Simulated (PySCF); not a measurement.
Exercise with solution: chemical shift, span and skew from a shielding tensor

Al(F)(Cl)2(OH2) (AlCl2FH2O), SMILES O.[Al]([Cl])([Cl])[F] (of its parts, which are bonded in the computed structure), neutral, multiplicity 1. Atoms are numbered in the order given.

```xyz
7

Al     0.2644    -0.0915    -0.0569
F      1.7467    -0.8730    -0.0575
Cl    -0.2505     0.9755     1.6919
Cl    -0.4537     0.6098    -1.8925
O     -0.7354    -1.7236     0.3752
H     -1.1796    -1.6384     1.2346
H     -0.1235    -2.4759     0.4303
```

The structure is a stationary point at ωB97X-D3(BJ)/def2-SVP.

GIAO shieldings from PBE0/pcSseg-1 run with PySCF, non-relativistic, no solvent. The symmetric part of the tensor of F2 has the principal values 297.7, 312.0, 417.1 ppm. The same nucleus in CFCl3 has σ = 167.2 ppm at this level (PySCF, at its B3LYP-D3(BJ)/def2-TZVP geometry). Without spin–orbit terms, shifts of atoms bonded to Cl or Br come out too high.

Work out the isotropic shielding, the ¹⁹F shift against CFCl3, the span and the skew.


σ(iso) = (σ11 + σ22 + σ33)/3 = 342.3 ppm. δ = σ(ref) − σ(iso) = 167.2 − (342.3) = -175.1 ppm.
Span Ω = σ33 − σ11 = 119.4 ppm. Skew κ = 3(σ(iso) − σ22)/Ω = 0.76. Tumbling in solution averages the tensor to δ; in a static solid the shielding alone would spread this spin-1/2 line over Ω.
